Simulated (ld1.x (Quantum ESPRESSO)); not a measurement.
Logarithmic derivatives: vanadium (V), PAW

V, PAW, made with ld1.x (Quantum ESPRESSO) 7.5 (PW91, non-relativistic). Core [Ne], reference 3s2 3p6 3d3 4s2 4p0. Waves: 3s (bound): rcut 1.25, rcutus 1.50 bohr; 4s (bound): rcut 1.25, rcutus 1.50 bohr; 3p (bound): rcut 1.45, rcutus 1.90 bohr; 4p (bound, empty): rcut 1.45, rcutus 1.90 bohr; 3d (bound): rcut 1.55, rcutus 1.95 bohr; 3d channel at 2.35 Ry: rcut 1.55, rcutus 1.95 bohr. Local part: all-electron potential smoothed inside 1.65 bohr (lloc = -1). Core correction: Bessel-smoothed model core inside 1.45 bohr. Augmentation charge: BESSEL, radius 1.40 bohr.

The phase is arctan(r·u′/u) with u = r·R(r), unwrapped; energies in Ry, scanned from -7 to 5 Ry. A pole is an energy at which the radial function vanishes at the test radius. The pseudo phase is shifted by a multiple of π to meet the all-electron one at the reference energy, and phase errors are pseudo minus all-electron; the curves can meet again beyond the range given. Levels narrower than the energy grid can be missing from the lists of poles.

```
channel  radius (bohr)  reference energy (Ry)  poles, all-electron  poles, pseudo  unbroken range about the reference energy with phases within 0.05 rad  phase error 1 Ry above the reference energy (rad)
      s           2.16                  -0.34          -4.98, 4.70    -4.98, 4.78                                                        the whole range                                             +0.001
      p           2.16                  -0.11                -3.05    -3.05, 3.31                                                              below 0.9                                             -0.044
      d           2.16                  -0.40                 0.09           0.10                                                        the whole range                                             +0.004
```

The ghost test of this file was not conclusive. Its overlap operator is not positive definite in a basis up to 400 Ry (lowest eigenvalue s -0.05), so the file is unfit for use: the generalised eigenproblem breaks down once the basis is large enough, and its test numbers describe a broken file.

Phases in the p channel:

```
E (Ry)  all-electron  pseudo
 -7.00         1.379   1.376
 -6.48         1.369   1.365
 -5.96         1.356   1.352
 -5.44         1.340   1.336
 -4.92         1.318   1.313
 -4.40         1.281   1.275
 -3.88         1.189   1.182
 -3.36        -0.355  -0.366
 -2.84        -1.676  -1.679
 -2.32        -1.774  -1.778
 -1.80        -1.830  -1.833
 -1.28        -1.882  -1.885
 -0.76        -1.947  -1.948
 -0.24        -2.038  -2.038
  0.28        -2.188  -2.191
  0.80        -2.476  -2.506
  1.32        -3.057  -3.233
  1.84        -3.773  -4.043
  2.36        -4.186  -4.421
  2.88        -4.389  -4.608
  3.40        -4.502  -4.731
  3.92        -4.575  -4.840
  4.44        -4.626  -4.963
  4.96        -4.665  -5.144
```

Cost: the calculation behind this needed 4 s of wall time on one thread (processor not recorded).
